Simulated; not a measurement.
Input:

Input:
```yaml
crystal:
  periodic: [false, false, false]
  atoms:
    - {symbol: Si, position_ang: [0.04667979, -0.05211900, -1.17030173]}
    - {symbol: Br, position_ang: [-0.09294417, 0.01168302, 1.16769695]}
basis:
  gaussian:
    orbitals: def2-TZVP
hamiltonian:
  xc: b3lyp
  dispersion: d3bj
magnetization: {spin_polarized: true, initial_magnetization: 1}
relax: {f_tol: 0.002, max_steps: 150}
```

Task: What final total energy does it print?

Result: -2863.67658 Eh (B3LYP-D3(BJ)/def2-TZVP). The basis has 85 functions.
